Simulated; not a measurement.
CHBFI: structure from calculated spectroscopic constants

These gas-phase data were calculated for one isomer of CHBFI at PBE0-D3(BJ)/def2-SVP (harmonic, unscaled wavenumbers; equilibrium rotational constants with average atomic masses):

```
rotational constants            : 57.21, 1.168, 1.144 GHz
all wavenumbers above 1500 cm⁻¹ : 3161, 1673
dipole moment                   : 2.32 D (PBE0/def2-TZVPD)
```

Candidates:

(1) `FB=CI`, a singlet
(2) `FC=BI`, a singlet

**Question.** Which structure fits? Where the bands don't settle it, estimate the moments of inertia from typical bond lengths.

**Answer.** Candidate (2). The rotational constants decide: (1) would give 20.75, 1.537, 1.431 GHz.

The same quantities for all candidates:

|  | rotational constants (GHz) | wavenumbers above 1500 cm⁻¹ | dipole (D) | E above the lowest, PBE0-D3(BJ)/def2-SVP (kcal/mol) |
| --- | --- | --- | --- | --- |
| (1) | 20.75, 1.537, 1.431 | 3292, 1870 | 1.36 | 0.0 |
| (2) | 57.21, 1.168, 1.144 | 3161, 1673 | 2.32 | 30.6 |

Harmonic stretches to hydrogen usually lie a few per cent above observed fundamentals. Atoms past krypton carry core potentials. Programs: an electronic-structure code.

Run times: 6 timed runs behind this (inputs of 5 atoms) took 6 to 47 s of wall time each (median 15 s), on one thread of Arm Neoverse V2. Launch command: `dft run input.yaml --threads 1 --pin off --max-ram 2610MiB --events-out events.jsonl --progress --plain --runs-dir runs`. The hosts were shared with other jobs. The program was a development build.
